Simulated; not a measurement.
Ionisation ladder of actinium, from Ac LXVII to Ac LXXXVIII. Each ion is in the ground configuration listed by NIST, and IE = E(next ion) - E(this ion). Calculated with a radial shooting solver on a logarithmic mesh with Libxc functionals: scalar-relativistic Kohn-Sham, PBE, spin-polarised, spherical densities, finite nucleus; open shells are filled with parallel spins first (spin-orbit coupling, left out, can overturn this in heavy ions); Fermi nuclear charge, rms radius 5.6697 fm.

\begin{tabular}{lrrrrrrr}
species & configuration & IE, Delta-SCF (eV) & -e(HOMO) (eV) & HOMO & IE, NIST (eV) & kind & error (eV) \\ \hline
Ac LXVII & [Ar] 3d5 & 7700.7 & 7620.3 & 3d up & 7600 & theory & +100.7 \\
Ac LXVIII & [Ar] 3d4 & 7870.8 & 7789.9 & 3d up & 7950 & theory & -79.2 \\
Ac LXIX & [Ar] 3d3 & 8041.8 & 7960.5 & 3d up & 8120 & theory & -78.2 \\
Ac LXX & [Ar] 3d2 & 8213.4 & 8131.7 & 3d up & 8310 & theory & -96.6 \\
Ac LXXI & [Ar] 3d1 & 8385.3 & 8303.6 & 3d up & 8480 & theory & -94.7 \\
Ac LXXII & [Ar] & 9214.1 & 9144.3 & 3p & 8970 & theory & +244.1 \\
Ac LXXIII & [Ne] 3s2 3p5 & 9365.7 & 9296.4 & 3p down & 9120 & theory & +245.7 \\
Ac LXXIV & [Ne] 3s2 3p4 & 9514.8 & 9446.7 & 3p down & 9290 & theory & +224.8 \\
Ac LXXV & [Ne] 3s2 3p3 & 9711.8 & 9639.6 & 3p up & 9440 & theory & +271.8 \\
Ac LXXVI & [Ne] 3s2 3p2 & 9866.4 & 9794.6 & 3p up & 10480 & theory & -613.6 \\
Ac LXXVII & [Ne] 3s2 3p1 & 10018.2 & 9947.8 & 3p up & 10660 & theory & -641.8 \\
Ac LXXVIII & [Ne] 3s2 & 11068.0 & 10999.8 & 3s & 11030 & theory & +38.0 \\
Ac LXXIX & [Ne] 3s1 & 11238.4 & 11169.3 & 3s up & 11200 & theory & +38.4 \\
Ac LXXX & [Ne] & 24384 & 24190 & 2p & 23480 & theory & +903.5 \\
Ac LXXXI & [He] 2s2 2p5 & 24796 & 24604 & 2p down & 23890 & theory & +906.2 \\
Ac LXXXII & [He] 2s2 2p4 & 25201 & 25013 & 2p down & 24340 & theory & +861.4 \\
Ac LXXXIII & [He] 2s2 2p3 & 25747 & 25545 & 2p up & 24760 & theory & +987.0 \\
Ac LXXXIV & [He] 2s2 2p2 & 26170 & 25970 & 2p up & 28610 & theory & -2440.0 \\
Ac LXXXV & [He] 2s2 2p1 & 26585 & 26389 & 2p up & 29160 & theory & -2574.7 \\
Ac LXXXVI & [He] 2s2 & 29948 & 29786 & 2s & 29850 & theory & +98.5 \\
Ac LXXXVII & [He] 2s1 & 30380 & 30213 & 2s up & 30293.1 & theory & +86.7 \\
Ac LXXXVIII & [He] & 120469 & 119803 & 1s & 119946 & theory & +523.4 \\
\end{tabular}

Reference values: NIST Atomic Spectra Database (exp. = measured, semi-emp. = semi-empirical, theory = theoretical value adopted there). Errors are taken from the NIST values before rounding. The ionisation energy per charge of the ion left behind rises most, in proportion, at Ac LXXXVIII ([He]), from 349.19 to 1369.0 eV. Open shells are spherical and high-spin; term and fine-structure splittings are not resolved. Spin-orbit splitting is averaged out at the scalar-relativistic level.

Timing: 23 timed runs behind this took 0.03 to 0.12 s of wall time each (median 0.09 s), on one thread (processor not recorded).
